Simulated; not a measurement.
Coupled-cluster diagnostics for cis-Ti(OMe)2(fmdMe)2 (C₈H₂₀N₄O₂Ti).

Geometry of the singlet (PBE-D4/def2-SVP):

```tsv
atom	x (Å)	y (Å)	z (Å)
Ti1	-0.2329	0.0857	-0.6432
O2	1.0323	1.1452	-1.3790
C3	2.3174	1.6434	-1.2039
H4	2.3460	2.7391	-1.4087
H5	3.0376	1.1571	-1.9039
H6	2.6801	1.4839	-0.1614
O7	-1.3680	0.0087	-2.0377
C8	-1.4791	0.5526	-3.3175
H9	-0.5785	1.1610	-3.5719
H10	-2.3795	1.2053	-3.3965
H11	-1.5848	-0.2538	-4.0793
N12	0.6149	0.6337	1.4267
C13	1.5296	0.3289	2.4846
C14	-0.4909	1.3141	1.6210
N15	-1.3203	1.3611	0.5717
C16	-2.5800	2.0487	0.5775
H17	1.5494	-0.7658	2.7021
H18	1.2739	0.8497	3.4389
H19	2.5740	0.6094	2.2186
H20	-0.7511	1.8027	2.5974
H21	-2.6004	2.8851	-0.1580
H22	-2.8098	2.4795	1.5797
H23	-3.4134	1.3638	0.3057
N24	0.9582	-1.6609	-0.6371
C25	2.2606	-2.1381	-1.0012
C26	0.1752	-2.2582	0.2570
N27	-0.9391	-1.6008	0.5219
C28	-1.8485	-1.9648	1.5648
H29	2.3587	-2.2574	-2.1029
H30	2.4855	-3.1249	-0.5340
H31	3.0614	-1.4318	-0.6843
H32	0.4546	-3.2221	0.7571
H33	-1.8495	-1.2047	2.3814
H34	-1.5902	-2.9473	2.0250
H35	-2.8934	-2.0280	1.1895
```

Correlated methods freeze 19 core orbitals; core or outer-core shells of Ti are correlated, in sets that lack core-valence functions.

**Question.** Estimate the CCSD(T) correlation energy, the shares of MP2 and (T), T1 and the reference's ⟨S²⟩ for: charge 0, singlet, own geometry in def2-SVP; and the rough time on 2 threads of AMD EPYC 7R13 on a shared host and a share (18 GiB) of an NVIDIA H100 80GB HBM3.

**Answer.** 
```csv
state,basis,correlation (eV),MP2 share (%),(T) share (%),T1,⟨S²⟩ (pure),wall time
"charge 0, singlet, own geometry",def2-SVP,-73.965,92.0,4.0,0.020,0.00 (0.00),59 s
```
Customary marks for T1 are 0.02 (closed shells), 0.045 (open shells) and about 0.05 (3d metals). T1 exceeds 0.02 in 1 of 1 rows and 0.045 in 0; the higher it lies, the less the single-reference result can be trusted.
